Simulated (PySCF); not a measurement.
## Cost of excited-state runs on SMILES C#C[C@@]1(C#N)C=C[C@H]1F, C7H4FN

Geometry (Å), atoms numbered from 1 in this order:
```xyz
13

C     1.962    0.932    1.547
C     1.221    0.493    0.716
C     0.319   -0.038   -0.281
C     0.942   -0.018   -1.584
N     1.416   -0.009   -2.623
C    -0.370   -1.350    0.079
C    -1.589   -0.826    0.128
C    -1.144    0.558   -0.264
F    -1.356    1.544    0.653
H     2.610    1.319    2.275
H     0.050   -2.328    0.217
H    -2.567   -1.207    0.351
H    -1.497    0.932   -1.231
```

PySCF with density fitting, on 1 thread of an Arm Neoverse N1, shared host. Command: `OMP_NUM_THREADS=1 python excited_run.py task.json out`

How long does each of these runs take, and how much memory?
- magnetisability and related constants, BHandHLYP/pcSseg-1; usual settings
- magnetisability and related constants, PW91/pcseg-1; usual settings


```
                                  run               level  basis functions  wall time  peak memory (GiB)
magnetisability and related constants  BHandHLYP/pcSseg-1              173       46 s               0.79
magnetisability and related constants        PW91/pcseg-1              146       47 s               0.47
```
Times from a shared host are rough.
